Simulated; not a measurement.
Abstraction of Br: AlBr3 + C2H5Si → AlBr2 + C2H5BrSi

Species: AlBr3 (aluminum bromide) `[Br][Al]([Br])[Br]`, singlet; C2H5Si `C=C[SiH2]`, doublet; AlBr2 `[Br][Al][Br]`, doublet; C2H5BrSi `C=C[SiH2]Br`, singlet. A radical takes Br: the energy is the difference in strength between the Al–Br bond broken and the Si–Br bond made.

Shapes, held fixed at every level: PBE0-D4/def2-TZVP. Flexible molecules stand in one conformer, not always the lowest. Programs: an electronic-structure code. The zero-point and thermal change to 298 K, harmonic and unscaled (PBE0-D4/def2-TZVP), is +4.0 kJ/mol.

Task: Estimate ΔH(298 K) of this reaction.

Result: B2PLYP/def2-TZVPP gives ΔH(298 K) = +20.8 kJ/mol; the levels span +20.3 to +28.1. The median of the levels is +22.6. No measured value is set beside it here. Spin contamination: C2H5Si (⟨S²⟩ up to 0.90). Open shells run unrestricted. Relativity is left out for Br. Outer-core shells of Br are correlated, in sets that cover them unevenly. Core time is wall time times threads, on shared x86 and Arm servers, and rough.

```json
{"level": "HF/def2-TZVPP", "kind": "Hartree–Fock", "ΔH(298 K) (kJ/mol)": "+28.1", "core time (sum over the molecules)": "–"}
{"level": "r2SCAN-D4/def2-TZVPP", "kind": "meta-GGA", "ΔH(298 K) (kJ/mol)": "+27.9", "core time (sum over the molecules)": "81 s"}
{"level": "B3LYP-D4/def2-TZVPP", "kind": "global hybrid", "ΔH(298 K) (kJ/mol)": "+21.3", "core time (sum over the molecules)": "77 s"}
{"level": "BHLYP-D4/def2-TZVPP", "kind": "global hybrid", "ΔH(298 K) (kJ/mol)": "+23.5", "core time (sum over the molecules)": "56 s"}
{"level": "r2SCAN0-D4/def2-TZVPP", "kind": "global hybrid", "ΔH(298 K) (kJ/mol)": "+26.5", "core time (sum over the molecules)": "97 s"}
{"level": "wB97M-V/def2-TZVPP", "kind": "range-separated hybrid", "ΔH(298 K) (kJ/mol)": "+20.3", "core time (sum over the molecules)": "3.3 min"}
{"level": "wB97X-V/def2-TZVPP", "kind": "range-separated hybrid", "ΔH(298 K) (kJ/mol)": "+21.8", "core time (sum over the molecules)": "2.3 min"}
{"level": "B2PLYP/def2-TZVPP", "kind": "double hybrid", "ΔH(298 K) (kJ/mol)": "+20.8", "core time (sum over the molecules)": "85 s"}
```

Timing: 36 timed runs behind this (inputs of 3 to 9 atoms) took 2.1 s to 2 min of wall time each (median 7.5 s), on 2 to 4 threads of Arm Neoverse V1 or Intel Xeon at 2.6 GHz (where recorded). Among them: BHLYP-D4/def2-TZVPP single point (4 runs), 2.1 to 6 s each; B3LYP-D4/def2-TZVPP single point (4 runs), 3.2 to 7 s each; r2SCAN-D4/def2-TZVPP single point (4 runs), 2.7 to 9 s each; wB97X-V/def2-TZVPP single point (4 runs), 5 to 15 s each; wB97M-V/def2-TZVPP single point (4 runs), 7.5 to 20 s each; PBE0-D4/def2-TZVP vibrational analysis (4 runs), 30 s to 1.7 min each. The times give a sense of scale, and aren't a controlled comparison. Some hosts were shared with other jobs. The program was a development build.
